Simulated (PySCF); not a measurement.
Molecule: SMILES [SiH3][O][GeH2][SH], GeH₆OSSi.

Geometry:
```csv
atom,x (Å),y (Å),z (Å)
Si1,-1.538,0.710,-0.284
O2,-0.440,0.291,0.895
Ge3,0.984,-0.767,0.879
S4,1.825,-0.836,-1.176
H5,-2.033,-0.495,-1.019
H6,-2.684,1.378,0.396
H7,-0.935,1.658,-1.271
H8,1.971,-0.157,1.881
H9,0.556,-2.204,1.208
H10,2.301,0.427,-1.130
```

Geometry PBE0-D3(BJ)/def2-SVP throughout; GIAO in PySCF 2.14.0 with density-fitted response routines, gas phase, one conformer, non-relativistic; equivalent atoms averaged; basis pcSseg-2.

Task: How do the absolute shieldings σ depend on the functional? (ppm; last column core-seconds on shared hosts with different chips, so compare them loosely; the GGAs took longer than the global hybrids here, which isn't the general rule, and the cause wasn't traced)

Result: 
| functional | kind | Si1 | O2 | Ge3 | S4 | H8/H9 | H5/H6/H7 | H10 | core-s |
| --- | --- | --- | --- | --- | --- | --- | --- | --- | --- |
| HF | Hartree–Fock | 428.1 | 328.4 | 1522.8 | 728.7 | 26.63 | 27.16 | 30.78 | 22 |
| LDA | LDA | 340.9 | 279.6 | 1206.1 | 635.5 | 24.42 | 25.26 | 29.35 | 38 |
| PBE | GGA | 364.6 | 278.6 | 1266.9 | 646.8 | 25.17 | 25.92 | 30.09 | 46 |
| BLYP | GGA | 358.2 | 271.6 | 1243.7 | 618.1 | 25.40 | 26.23 | 30.43 | 46 |
| BP86 | GGA | 363.6 | 277.7 | 1255.1 | 640.1 | 25.18 | 25.99 | 30.16 | 46 |
| OPBE | GGA | 390.4 | 288.3 | 1316.6 | 682.3 | 25.37 | 26.05 | 30.11 | 44 |
| KT2 | GGA | 389.2 | 279.7 | 1327.3 | 664.5 | 25.22 | 25.98 | 30.04 | 47 |
| KT3 | GGA | 398.8 | 281.3 | 1345.1 | 667.5 | 25.66 | 26.38 | 30.40 | 48 |
| B97-D | GGA | 381.6 | 278.8 | 1273.0 | 637.9 | 25.44 | 26.35 | 30.36 | 45 |
| B3LYP | global hybrid | 370.6 | 287.2 | 1299.4 | 646.2 | 25.64 | 26.41 | 30.44 | 36 |
| PBE0 | global hybrid | 380.5 | 296.6 | 1336.6 | 678.6 | 25.52 | 26.20 | 30.18 | 32 |
| mPW1PW91 | global hybrid | 379.8 | 295.7 | 1330.5 | 673.7 | 25.58 | 26.29 | 30.25 | 35 |
| WP04 | global hybrid | 375.8 | 281.2 | 1303.8 | 616.6 | 26.42 | 27.32 | 31.01 | 36 |
| B97-2 | global hybrid | 388.6 | 294.6 | 1334.5 | 673.5 | 25.68 | 26.42 | 30.34 | 35 |
| BHandHLYP | global hybrid | 390.3 | 305.4 | 1384.0 | 680.1 | 26.00 | 26.69 | 30.51 | 33 |
| CAM-B3LYP | range-separated hybrid | 372.5 | 298.8 | 1314.5 | 663.0 | 25.68 | 26.38 | 30.36 | 49 |
| wB97X-D | range-separated hybrid | 381.1 | 299.8 | 1331.1 | 678.0 | 25.75 | 26.38 | 30.37 | 48 |
| LC-wPBE | range-separated hybrid | 381.9 | 314.2 | 1339.5 | 699.2 | 25.81 | 26.41 | 30.29 | 55 |

Task: Which nucleus moves most, in ppm?

Result: Ge3 (germanium bonded to O, S, 2 H): from 1206.1 ppm with LDA to 1522.8 ppm with HF. The smallest spread is 1.67 ppm, at H10.

Relativistic effects, spin–orbit coupling among them, are left out; they matter for Ge and for the light atoms bonded to it.
